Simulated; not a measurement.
Basis-set extrapolation for `O=CC1([SiH3])O[SiH2]1` (PBE0-D4/def2-TZVP geometry, frozen core). Multiplicity 1, RHF reference.

```
                      def2-TZVPP   def2-QZVPP
                 HF  -806.899467  -806.928145
    MP2 correlation    -1.024729    -1.100516
CCSD(T) correlation    -1.111745      not run
```

Energies in hartree. Use E(X) = E(∞) + A·exp(−7.88·√X) for Hartree–Fock and E(X) = E(∞) + B·X^(−2.97) for correlation, with X = 3 and 4, and add CCSD(T) minus MP2 of the smaller set to the MP2 limit.

Question: What is the CCSD(T) energy at the basis-set limit?

Answer: HF limit: -806.928145 + (-0.028678) × 0.13774 = -806.93210. MP2 limit: -1.100516 + (-0.075787) × 0.74074 = -1.15665. Higher-order term: -1.111745 − (-1.024729) = -0.08702. Total: -808.17577 hartree, 103.3 kcal/mol below CCSD(T)/def2-TZVPP.

Wall-clock times of runs on this molecule (12 atoms): PBE0-D4/def2-TZVPP single point, 5.5 s; CCSD(T)/def2-TZVPP single point, 7.3 min. They ran on 4 threads of Arm Neoverse V1. The hosts were shared, so the times are rough. The program was a development build.
